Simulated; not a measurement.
Co IV, 24 electrons, occupied as [Ar] 3d6.

Method: Dirac Kohn-Sham, PBEsol, spin-unpolarised, spherical densities, finite nucleus; open shells fill j = l - 1/2 first; Fermi nuclear charge, rms radius 3.7875 fm; computed with a radial shooting solver on a logarithmic mesh with Libxc functionals.

Energy parts (eV):
part                      energy
total                 -37815.115
kinetic                38381.811
electron-nucleus      -89797.702
Hartree                15153.943
exchange-correlation   -1553.167

Orbitals (lengths in bohr, moments of r in powers of bohr; r(90%) holds 90 % of the orbital's charge):
orbital	occ.	eigenvalue (eV)	r(90%)	<r>
1s1/2	2	-7622.762	0.100	0.05623
2s1/2	2	-936.9052	0.396	0.2555
2p1/2	2	-818.2026	0.366	0.2229
2p3/2	4	-803.4032	0.370	0.2261
3s1/2	2	-140.3573	1.15	0.7690
3p1/2	2	-104.7989	1.23	0.7998
3p3/2	4	-102.9042	1.24	0.8089
3d3/2	4	-45.2229	1.58	0.9371
3d5/2	2	-45.0016	1.59	0.9409

The highest occupied level is 3d5/2 at -45.002 eV. Summed over all electrons, <r^2> = 13.15 bohr^2, which gives a Langevin (diamagnetic) susceptibility term of -10.4 x 10^-6 cm^3/mol. For comparison, the ionisation energy in NIST's Atomic Spectra Database is 51.3 eV (semi-empirical). In exact Kohn-Sham theory the highest level is minus the ionisation energy, but local and semilocal functionals leave it too shallow, through self-interaction and a potential that decays too fast; potentials with the right tail come closer. The density falls to 0.001 e/bohr^3 at r = 2.71 bohr.

Beside tabulated values, note that spin-unpolarised runs miss the spin-polarisation part of the exchange energy of open shells.

Run time: the run behind this took 0.09 s (wall time) on one thread (processor not recorded).
